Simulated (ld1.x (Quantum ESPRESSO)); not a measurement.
## Cutoff test, neptunium (Np), TM

```json
{
 "Element": "Np (Z = 93)",
 "Generator": "ld1.x (Quantum ESPRESSO) 7.5",
 "Type": "norm-conserving Troullier–Martins (Kleinman–Bylander form)",
 "Functional": "LDA (PZ)",
 "Relativity": "scalar-relativistic",
 "Frozen core": "[Xe] 4f14 5d10",
 "Valence charge": "15",
 "Reference configuration": "5f4 6s2 6p6 6d1 7s0 7p0 (charge +2)",
 "Partial waves": "6p (bound): rc 3.05 bohr; 6d (bound): rc 2.70 bohr; 5f (bound): rc 1.50 bohr; 6s (bound): rc 1.40 bohr",
 "Local potential": "the s channel",
 "Core correction": "a·sin(br)/r model core inside 1.20 bohr"
}
```

The pseudo-atom Hamiltonian at the reference potential is diagonalised in spherical Bessel functions j_l(qr) that vanish at 20 bohr, with q² up to the cutoff. All-electron valence levels (Ry): 6p -2.7541, 7p -0.7552, 6d -1.0697, 5f -1.3043, 6s -4.6748, 7s -1.1339.

How do the lowest levels (Ry) of each channel move with the cutoff, and are there ghosts?

```
cutoff (Ry)     p #1     p #2     p #3     d #1     f #1     f #2     s #1     s #2  Σ f·Δε (mRy)
          8  -2.7394  -0.7590  -0.3419  -1.0630  -0.3707  -0.2021  -4.0176  -0.9973        5144.0
         15  -2.7538  -0.7665  -0.3447  -1.0694  -0.4058  -0.2190  -4.5034  -1.0965        3939.5
         25  -2.7541  -0.7681  -0.3455  -1.0697  -0.4617  -0.2407  -4.6253  -1.1340        3469.5
         40  -2.7541  -0.7689  -0.3459  -1.0697  -0.6364  -0.2783  -4.6524  -1.1376        2716.5
         55  -2.7541  -0.7689  -0.3459  -1.0697  -0.9732  -0.3064  -4.6719  -1.1419        1330.1
         80  -2.7541  -0.7689  -0.3459  -1.0697  -1.2692  -0.3177  -4.6732  -1.1423         143.6
        110  -2.7541  -0.7689  -0.3459  -1.0697  -1.3036  -0.3187  -4.6747  -1.1426           2.9
        160  -2.7541  -0.7689  -0.3459  -1.0697  -1.3042  -0.3187  -4.6748  -1.1426           0.3
        400  -2.7541  -0.7689  -0.3459  -1.0697  -1.3043  -0.3187  -4.6749  -1.1426           0.0
```

Result: no extra level below or beside the all-electron valence levels (p, d, f, s tested); 10 mRy is reached at 110 Ry and 1 mRy at 120 Ry.

1 of 9 tests not solved or not reliable.

Cost: the run behind this took 2.4 s of wall time on one thread (processor not recorded).
